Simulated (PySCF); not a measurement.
**Trend along the halogens: MBe cations**

r²SCAN with double-zeta basis sets in PySCF, for the lowest determinant that a PBE0 search found; no spin–orbit coupling. De refers to high-spin ground-configuration atoms (the charge goes to the atom of lower measured ionisation energy or higher electron affinity, which is not always the lowest computed limit). A positive dipole points towards Be; it is taken about the centre of mass and depends on that origin.

```csv
M,basis,charged atom,state (unpaired electrons),Re (Å),ωe (cm⁻¹),De (eV),μ (D)
F,cc-pVDZ,Be+,singlet (closed shell),1.369,1361,5.68,7.95
Cl,def2-SVP,Be+,singlet (closed shell),1.763,949,4.26,8.43
Br,x2c-SVPall,Be+,singlet (closed shell),1.892,827,3.88,8.79
I,x2c-SVPall,Be+,singlet (closed shell),2.102,726,3.40,8.59
At,def2-SVPD,At+,singlet (closed shell),2.189,675,n/a,8.22
```

The shortest bond is that of BeF⁺ (1.369 Å), the longest that of BeAt⁺ (2.189 Å).

The rows differ in basis set, which adds steps of its own.

Relativity is treated differently too: F no relativity; Cl no relativity; Br spin-free X2C; I spin-free X2C; At scalar-relativistic core potentials.

De is n/a where a free atom or ion gave no sound limit at this level.

Down a group bonds as a rule get longer and wavenumbers fall, partly through the reduced mass; this series shows no clear exception.

Spin–orbit coupling is left out, which matters for elements this heavy, above all for dissociation energies. For an ion De counts to the pair picked by the measured ionisation energies or electron affinities, which need not be the lowest pair at this level.
